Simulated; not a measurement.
Ideal-gas functions of AlBrH2OSi, SMILES `[Br][Al]1[O][SiH2]1` at 600 K and 1 bar, from a frequency run at PBE0-D4/def2-TZVP.

Molar mass 152.99 g/mol, point group Cs (symmetry number 1), electronic degeneracy 1, moments of inertia 23.613, 535.896, 553.679 u Å². Harmonic wavenumbers (cm⁻¹, unscaled): 107, 123, 265, 427, 521, 642, 661, 796, 867, 982, 2204, 2215.

Use S(trans) = R[1.5 ln M + 2.5 ln T − 1.1517]; rotational temperatures θ = 24.2544 K / I; S(rot) = R[ln(√π/σ · √(T³/θAθBθC)) + 1.5]; for each mode x = 1.438777 ν̃/T, S = R[x/(eˣ − 1) − ln(1 − e⁻ˣ)] and H = RT x/(eˣ − 1); 1 cm⁻¹ = 0.0119627 kJ/mol; R = 8.31446 J/(mol·K).

**Question.** By hand: the entropy, in J/(mol·K).

**Answer.** Translation 186.1. Rotation: θ = 1.0272, 0.0453, 0.0438 K, giving 122.8. Vibration, mode by mode: 19.65, 18.50, 12.22, 8.47, 6.98, 5.50, 5.30, 4.10, 3.58, 2.88, 0.27, 0.26, in all 87.7. Electronic 0.0. Sum 396.6 J/(mol·K).

**Question.** By hand: H − E and G − E in kJ/mol, counted from the electronic energy.

**Answer.** Zero-point energy ½ × 9810 × 0.0119627 = 58.7; thermal vibration 26.4; translation, rotation and pV give 4 RT = 20.0. H − E = 105.1 kJ/mol, and G − E = 105.1 − 600 × 396.6/1000 = -132.9 kJ/mol.

Vibration gives 22 % of the entropy, 38.1 J/(mol·K) of it from the modes under 150 cm⁻¹: soft modes count most, and the harmonic formula is weakest for them.

Wall times of runs on this molecule (6 atoms): PBE0-D4/def2-TZVP relaxation, 30 s; PBE0-D4/def2-TZVP vibrational analysis, 1.9 min. They ran on 2 threads of Arm Neoverse V2. The hosts were shared, so the times are rough. The program was a development build.
